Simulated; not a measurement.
Reaction (formal exchange of groups at a C–N bond): `CC[N](C)[SnH]([F])[Cl]` + `C=C(F)Cl` → `CC/C=C(\F)Cl` + `C[NH][SnH]([F])[Cl]`

Gas-phase electronic energies from the program, PBE0-D4/def2-TZVP geometries. CCSD(T)/CBS is the MP2 limit (def2-TZVPP, def2-QZVPP) plus CCSD(T) − MP2 in def2-TZVPP, frozen cores. DFT in def2-TZVPP. B3LYP here is the variant with VWN-RPA as its local correlation; programs differ in this. Elements past krypton have def2 core potentials. For Sn outer-core shells are correlated without core-valence functions, which leaves a few kJ/mol of doubt a bond. One conformer a species, not always the lowest.

`CC[N](C)[SnH]([F])[Cl]`:

```xyz
16

C     0.701    1.523   -1.091
C     0.979    0.668    0.126
N     0.232   -0.573    0.123
C     0.492   -1.390    1.292
Sn   -1.647   -0.558   -0.563
F    -2.276   -2.294   -0.058
Cl   -3.005    0.930    0.609
H    -0.333    1.893   -1.099
H     0.883    0.968   -2.014
H     1.341    2.406   -1.094
H     2.048    0.411    0.152
H     0.782    1.253    1.039
H    -0.106   -2.302    1.265
H     0.283   -0.867    2.236
H     1.549   -1.683    1.300
H    -1.924   -0.388   -2.223
```

`C=C(F)Cl`:

Cartesian coordinates in Å:
```
C -0.392 0.597 0.275
C 0.311 -0.385 -0.253
F 1.082 -0.221 -1.317
Cl 0.354 -1.994 0.321
H -0.347 1.582 -0.169
H -1.008 0.422 1.143
```

`CC/C=C(\F)Cl`:

Cartesian coordinates in Å:
```
C 1.630 -0.102 0.331
C 0.195 0.236 0.723
C -0.803 -0.438 -0.157
C -1.676 0.194 -0.921
F -1.768 1.519 -0.974
Cl -2.817 -0.559 -1.950
H 1.805 -1.180 0.365
H 1.847 0.239 -0.683
H 2.340 0.374 1.010
H 0.043 1.317 0.697
H 0.020 -0.080 1.758
H -0.816 -1.521 -0.199
```

`C[NH][SnH]([F])[Cl]`:

Z-matrix (Å, degrees):
```
C
N 1 1.457
H 1 1.092 2 109.5
H 1 1.097 2 114.3 3 121.3
H 1 1.094 2 109.5 3 -117.2
Sn 2 1.991 1 119.0 3 -48.4
H 2 1.011 1 112.0 3 176.1
Cl 6 2.323 2 112.8 1 -52.6
F 6 1.910 2 103.1 1 57.2
H 6 1.692 2 116.5 1 177.2
```

```
        level  ΔE (kJ/mol)
       PBE-D4        -24.7
     B3LYP-D4        -24.6
HF/def2-TZVPP        -38.9
 HF/CBS(def2)        -38.9
```

Question: What does CCSD(T)/CBS give? (Estimate.)

Answer: the program gave: -23.0 kJ/mol. The listed levels differ from it by -1.7, -1.6, -15.9, -15.9 kJ/mol.

Largest T1 diagnostic among the species: 0.013.

In def2-TZVPP, CCSD(T) changes the Hartree–Fock value by +14.5 kJ/mol (the triples alone add +2.5 kJ/mol) and MP2 changes it by +14.8 kJ/mol. The D4 term adds +9.6 kJ/mol with B3LYP and +5.4 kJ/mol with PBE0; it sums over pairs of atoms, weighted by their polarisabilities, and B3LYP, whose exchange is more repulsive, gets the larger term.

CCSD(T)/CBS has its own doubt, a few kJ/mol and more with outer-core shells, so smaller differences from it don't rank the levels.

Wall times of runs on species here (6 to 16 atoms): PBE-D4/def2-TZVPP single point (4 runs), 2.4 to 13 s each on 2 to 4 threads, plus one NVIDIA H100 GPU for one of the runs; B3LYP-D4/def2-TZVPP single point (4 runs), 4.5 to 8 s each on 2 to 4 threads, plus one NVIDIA H100 GPU for one of the runs; PBE0-D4/def2-TZVP relaxation (4 runs), 24 to 48 s each on 2 to 4 threads, plus one NVIDIA H100 GPU for one of the runs; PBE0-D4/def2-TZVP vibrational analysis (3 runs), 73 s to 2.6 min each on 2 to 4 threads, plus one NVIDIA H100 GPU for one of the runs. They ran on AMD EPYC 7B13 or Arm Neoverse V2 (where recorded). Some hosts and some GPUs were shared with other jobs. The program was a development build.
